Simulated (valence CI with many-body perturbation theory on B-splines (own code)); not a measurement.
**Cf XVIII: electric-dipole lines**

Computed by relativistic CI+MBPT: three valence electrons over a frozen Dirac-Fock core [Xe] 4f14 5d10, a basis of 8 s, 8 p, 9 d, 9 f, 6 g, 3 h, 2 i functions for each j, with the one-electron correlation potential Σ1, the two-electron term Σ2, the three-electron term Σ3, Breit, model QED; selected CI, second order for the rest (own B-spline code, finite nucleus).

No measured spectrum was set against this ion. As an estimate, terms of the open shell hold to a few per cent of their energy, and close levels can change places; configurations with another count of f electrons can be misplaced by thousands of cm⁻¹. Core correlation moves these levels by up to 21000 cm⁻¹, and in measured spectra 5 to 20 % of such shifts remained as error; rates that hang on mixing are uncertain with them.

Lines 1 to 50 of 222 in falling wavelength, among levels below 478380 cm⁻¹, chosen from the strongest by gf and those to the six lowest levels. Wavelengths and rates use the calculated energies, so an error of 5000 cm⁻¹ moves a line at 269.6 nm by 13 % and its rate by three times that or more. Electric multipoles are in the length gauge, E1 and E2 with the static RPA response of the core. Weak lines are less certain than strong ones. Lines between different terms over intervals too small for the method are left out, as are lines whose strength nearly cancels. Where a level lies close to another of its J and parity, the split of strength between their lines is uncertain. The highest levels of a list are the least certain.

Levels are named by their leading jj configuration (3d3/2^4 stands for four electrons in 3d with j = 3/2), which in mixed levels can hold well under half, so a name can repeat and another be missing. Letters in brackets count levels of one name in rising energy.

```csv
λ vac (nm),Upper,Lower,A (s⁻¹),log gf,Branch %
269.6,(6s^2 6p3/2) J=3/2,(5f5/2^2 6s) J=3/2,2.35e+02,-5.99,0.1
56.03,(5f5/2^2 6s) J=7/2,(5f7/2 6s^2) J=7/2,8.90e+05,-3.47,44.4
54.23,(5f5/2^2 6s) J=9/2,(5f7/2 6s^2) J=7/2,1.03e+07,-2.34,100.0
53.89,(5f5/2^2 6s) J=3/2,(6s^2 6p1/2) J=1/2,4.70e+03,-6.09,0.0
52.93,(5f5/2^2 6s) J=5/2,(5f7/2 6s^2) J=7/2,1.11e+07,-2.55,86.8
51.12,(5f5/2 6s 6p1/2) J=5/2 [a],(5f7/2 6s^2) J=7/2,1.69e+05,-4.40,0.0
50.13,(5f5/2^2 6s) J=7/2,(5f5/2 6s^2) J=5/2,1.12e+06,-3.47,55.6
50.02,(5f5/2 5f7/2^2) J=5/2,(5f7/2^2 6s) J=3/2,1.06e+08,-1.62,6.9
49.71,(5f5/2 5f7/2 6s) J=7/2 [a],(5f7/2 6s^2) J=7/2,2.52e+05,-4.13,0.1
49.53,(5f5/2 5f7/2^2) J=13/2,(5f7/2^2 6s) J=11/2,9.84e+07,-1.30,37.7
49.51,(5f5/2 5f7/2 6p1/2) J=9/2 [a],(5f7/2 6s 6p1/2) J=7/2 [b],8.22e+07,-1.52,1.8
49.44,(5f5/2 5f7/2 6s) J=9/2 [a],(5f7/2 6s^2) J=7/2,1.01e+08,-1.43,100.0
49.37,(5f5/2^2 5f7/2) J=3/2 [a],(5f5/2 5f7/2 6s) J=5/2 [b],2.25e+08,-1.48,56.4
49.13,(5f5/2 5f7/2^2) J=9/2 [a],(5f7/2^2 6s) J=7/2,6.02e+07,-1.66,2.4
48.93,(5f5/2 5f7/2^2) J=3/2,(5f7/2^2 6s) J=5/2,2.04e+08,-1.53,32.0
48.66,(5f5/2 5f7/2^2) J=13/2,(5f5/2 5f7/2 6s) J=13/2,1.03e+08,-1.29,39.3
48.32,(5f5/2 5f7/2^2) J=1/2,(6s 6p1/2^2) J=1/2,4.74e+08,-1.48,13.6
48.23,(5f5/2^2 6p1/2) J=9/2,(5f5/2 5f7/2 6s) J=9/2 [b],2.51e+08,-1.06,3.8
48.18,(5f5/2^2 6s) J=3/2,(5f5/2 6s^2) J=5/2,1.31e+08,-1.74,100.0
48.04,(5f5/2 5f7/2 6p1/2) J=7/2 [a],(5f7/2 6s 6p1/2) J=5/2,9.50e+07,-1.58,1.5
47.86,(5f5/2^3) J=5/2,(5f5/2 5f7/2 6s) J=5/2 [a],1.36e+08,-1.55,6.1
47.73,(5f5/2 6s 6p1/2) J=7/2,(5f7/2 6s^2) J=7/2,8.86e+07,-1.62,4.2
47.63,(5f5/2^2 6s) J=5/2,(5f5/2 6s^2) J=5/2,1.69e+06,-3.46,13.2
47.60,(5f5/2 5f7/2^2) J=5/2,(5f7/2^2 6s) J=5/2,1.55e+08,-1.50,10.1
47.46,(5f5/2^3) J=5/2,(5f5/2 6s 6p1/2) J=7/2,2.07e+08,-1.38,9.2
47.43,(5f5/2 5f7/2 6p1/2) J=7/2 [a],(5f7/2 6s 6p1/2) J=9/2,8.63e+07,-1.63,1.3
47.43,(5f5/2 5f7/2 6s) J=9/2 [b],(5f7/2 6s^2) J=7/2,2.30e+07,-2.11,100.0
47.33,(5f5/2 5f7/2 6s) J=5/2 [a],(5f7/2 6s^2) J=7/2,2.52e+05,-4.29,0.0
47.31,(5f5/2 5f7/2 6s) J=7/2 [b],(5f7/2 6s^2) J=7/2,3.02e+07,-2.09,11.4
47.29,(5f5/2 5f7/2^2) J=9/2 [b],(5f7/2^2 6s) J=7/2,1.28e+08,-1.37,13.0
47.27,(5f5/2^2 5f7/2) J=11/2 [b],(5f5/2 5f7/2 6s) J=11/2 [b],2.70e+08,-0.96,11.0
47.01,(5f5/2^2 6s) J=1/2,(6s^2 6p1/2) J=1/2,4.09e+08,-1.57,100.0
46.99,(5f5/2 5f7/2 6p1/2) J=5/2,(5f7/2^2 6s) J=7/2,1.86e+08,-1.43,2.9
46.96,(5f5/2 5f7/2^2) J=11/2,(5f7/2^2 6s) J=11/2,1.47e+08,-1.24,31.3
46.96,(5f5/2^3) J=9/2,(5f5/2^2 6s) J=9/2,4.40e+07,-1.84,27.0
46.95,(5f5/2 6s 6p1/2) J=3/2,(6s^2 6p1/2) J=1/2,2.28e+07,-2.52,1.0
46.95,(6s 6p1/2 6p3/2) J=3/2,(6s^2 6p3/2) J=3/2,3.52e+08,-1.33,19.9
46.57,(5f5/2^3) J=3/2,(5f5/2 6s 6p1/2) J=5/2 [a],1.96e+08,-1.59,22.0
46.32,(5f5/2 5f7/2^2) J=13/2,(5f5/2 5f7/2 6s) J=11/2 [b],5.13e+07,-1.64,19.7
46.32,(5f5/2^2 6p1/2) J=9/2,(5f5/2 5f7/2 6s) J=9/2 [a],8.50e+07,-1.56,1.3
46.17,(5f5/2 5f7/2^2) J=11/2,(5f5/2 5f7/2 6s) J=13/2,2.10e+08,-1.09,44.8
46.16,(5f5/2 6s 6p1/2) J=5/2 [a],(5f5/2 6s^2) J=5/2,5.01e+08,-1.02,100.0
46.16,(5f5/2^2 6p1/2) J=5/2,(5f5/2 6s 6p1/2) J=5/2 [b],2.62e+08,-1.30,5.9
45.89,(5f5/2^2 5f7/2) J=5/2 [b],(5f5/2 5f7/2 6s) J=5/2 [b],1.70e+08,-1.49,16.2
45.88,(5f5/2 6s 6p1/2) J=5/2 [b],(5f7/2 6s^2) J=7/2,1.54e+08,-1.53,7.9
45.85,(5f5/2^2 5f7/2) J=7/2 [a],(5f5/2 5f7/2 6s) J=5/2 [a],1.91e+08,-1.32,27.1
45.76,(5f5/2 5f7/2 6p1/2) J=9/2 [b],(5f7/2 6s 6p1/2) J=9/2,1.44e+08,-1.34,2.6
45.69,(5f5/2^3) J=9/2,(5f5/2^2 6s) J=7/2,7.86e+07,-1.61,48.2
45.57,(5f5/2 5f7/2 6p1/2) J=7/2 [b],(5f7/2^2 6s) J=7/2,1.24e+08,-1.51,1.9
45.54,(5f5/2^2 6p1/2) J=3/2,(5f5/2 6s 6p1/2) J=5/2 [b],3.03e+08,-1.42,8.1
```

Time and hardware: the run behind this took 6.9 min of wall time on one thread of Intel Xeon Platinum 8259CL (Skylake/Cascade Lake). The host was shared with other jobs.
